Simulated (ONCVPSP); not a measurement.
**mendelevium: excitation energies, all-electron against ONCV**

* Element: mendelevium (Md)
* Generator: ONCVPSP 4.0.1
* Type: optimised norm-conserving Vanderbilt (ONCV)
* Functional: PBE
* Relativity: scalar-relativistic
* Frozen core: [Xe] 4f14 5d10
* Valence charge: 23
* Reference configuration: 5f13 6s2 6p6 7s1 (charge +1)
* Partial waves: 6s+7s: rc 2.15 bohr, ncon 5, nbas 8, qcut 6.5 1/bohr, 2 projectors; 6p: rc 1.85 bohr, ncon 4, nbas 9, qcut 6.8 1/bohr, 2 projectors, debl 4 Ha; d scattering state at 0.08 Ha: rc 1.65 bohr, ncon 3, nbas 7, qcut 5.9 1/bohr, 2 projectors, debl 1.7 Ha; 5f: rc 1.55 bohr, ncon 4, nbas 9, qcut 11 1/bohr, 3 projectors, debl 1.8 Ha
* Local potential: polynomial inside 1.50 bohr (lpopt 5, dvloc0 0 Ha)
* Core correction: none

In the d channel the program set the typed energies aside and used 0.050, 1.750 Ha.

Energies are relative to the spin-unpolarised reference configuration 5f13 6s2 6p6 7s1; without spin polarisation the order of configurations can differ from experiment.

| valence configuration | charge | ΔE all-electron (eV) | error AE − PS (meV) |
| --- | --- | --- | --- |
| 5f13 6s2 6p6 7s2 | 0 | -6.809 | +5.4 |
| 5f12 6s2 6p6 7s0 | +3 | 40.740 | +54 |

Q: What are ΔE and the potential's error for 5f13 6s2 6p5 7s2?

A: ΔE = 23.632 eV all-electron; the error (AE − PS) is -63 meV.

Q: What are ΔE and the potential's error for 5f13 6s2 6p6 7s0?

A: ΔE = 12.785 eV all-electron; the error (AE − PS) is -8.6 meV.

Note: no bound ghost flagged; GHOST(+) flagged for s at 90.4 eV, p at 217.7 eV.

Cost: the ONCVPSP run behind this took 8.5 s of wall time on one thread (processor not recorded).
